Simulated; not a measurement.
A set of 12 reactions (ligand exchange), with CCSD(T)/CBS values in kJ/mol:

```csv
reaction,ΔE
`[SiH3][GeH2][CH2]S` + HCl → `S[CH2][GeH2][Cl]` + SiH₄,-60.7
`CO[SiH](O)O` + HBr → `CO[SiH](O)Br` + H₂O,6.5
`[MgH][O][SiH3]` + `C=C(N)Br` → `C=C(Br)N[SiH3]` + `[OH][MgH]`,71.0
`N[SiH2][SiH](O)S` + H₂S → `O[SiH](S)S` + `N[SiH3]`,-71.6
`O[Si]O[SiH3]` + `[SiH3]C[SeH]` → `[SiH3]C[Se][SiH3]` + `O[Si]O`,37.1
`FBBCl` + H–F → `FBBF` + HCl,-32.4
`C=[C]([AlH2])[SiH2]O` + CH₃NH₂ → `CN[SiH2]O` + `C=[CH][AlH2]`,-54.1
`[OH][Al]([OH])[O][SiH3]` + H–F → `[OH][Al]([F])[O][SiH3]` + H₂O,-46.2
`C[Se]C(O)F` + `[SiH3][SeH]` → `C[Se][Se][SiH3]` + `OCF`,-64.9
`[CH3][In]([Cl])[Br]` + H₂S → `[CH3][In]([SH])[Cl]` + HBr,44.2
`C=[CH][In]([Cl])[Cl]` + H–F → `C=[CH][In]([F])[Cl]` + HCl,59.9
`F[CH]([GeH3])CCl` + `[OH][GeH3]` → `[GeH3][O][GeH3]` + `FCCCl`,-60.9
```

Program: an electronic-structure code. Geometries: PBE0-D4/def2-TZVP. ΔE: electronic, gas phase. CCSD(T)/CBS adds triple-zeta CCSD(T) − MP2 to the extrapolated MP2 energy (def2 sets, frozen cores). This one scheme is used for every species. DFT in def2-TZVPP. B3LYP here is the variant with VWN-RPA as its local correlation; programs differ in this. Elements past krypton have def2 core potentials. For Br, Ge, In, Mg, Se outer-core shells are correlated without core-valence functions, which leaves a few kJ/mol of doubt a bond. Scalar relativity is left out up to krypton. One conformer a species, not always the lowest.

**Question.** Give the mean, mean absolute and largest difference (level minus CCSD(T)/CBS, kJ/mol) for: r2SCAN-D4, PBE0-D4, B3LYP-D4, ωB97X-V, ωB97M-V, B2PLYP, PBE, PBE0, B3LYP, CCSD/def2-TZVPP, CCSD(T)/def2-TZVPP, MP2/def2-QZVPP, HF/CBS(def2), MP2/CBS(def2). (Estimate.)

**Answer.** Computed: 
| level | mean | mean absolute | largest |
| --- | --- | --- | --- |
| r2SCAN-D4 | -0.1 | 2.3 | -6.7 |
| PBE0-D4 | 0.6 | 3.7 | -9.0 |
| B3LYP-D4 | -0.9 | 3.4 | -8.0 |
| ωB97X-V | -0.5 | 3.7 | -8.0 |
| ωB97M-V | -0.7 | 2.9 | -6.7 |
| B2PLYP | -1.2 | 4.9 | 8.6 |
| PBE | -0.1 | 4.8 | -10.8 |
| PBE0 | 0.4 | 2.0 | -6.0 |
| B3LYP | -1.1 | 5.9 | -12.1 |
| CCSD/def2-TZVPP | 1.1 | 4.1 | 10.1 |
| CCSD(T)/def2-TZVPP | 1.1 | 3.1 | 8.1 |
| MP2/def2-QZVPP | -1.4 | 2.9 | -8.5 |
| HF/CBS(def2) | -2.4 | 15.7 | -30.9 |
| MP2/CBS(def2) | -1.7 | 3.8 | -9.3 |

The largest T1 diagnostic in the set is 0.015, for `O[Si]O` (customary mark 0.02).

CCSD(T)/CBS is a level of theory with its own doubt, and the functionals carry their triple-zeta basis error, so these figures describe this set and don't rank the functionals.

Wall-clock times of runs on species here (2 to 12 atoms): PBE0-D4/def2-TZVPP single point (41 runs), 0.15 to 13 s each on 2 to 4 threads; r2SCAN-D4/def2-TZVPP single point (41 runs), 0.45 to 16 s each on 2 to 4 threads; wB97X-V/def2-TZVPP single point (41 runs), 0.4 to 14 s each on 2 to 4 threads; wB97M-V/def2-TZVPP single point (41 runs), 0.55 to 21 s each on 2 to 4 threads; PBE0-D4/def2-TZVP relaxation (41 runs), 0.6 s to 2.8 min each on 2 to 4 threads, plus one NVIDIA H100 GPU for 3 of the runs; PBE0-D4/def2-TZVP vibrational analysis (32 runs), 0.8 s to 4.1 min each on 2 to 4 threads. They ran on various AMD EPYC, Arm Neoverse and Intel Xeon processors (where recorded). Some hosts and some GPUs were shared with other jobs. The program was a development build.
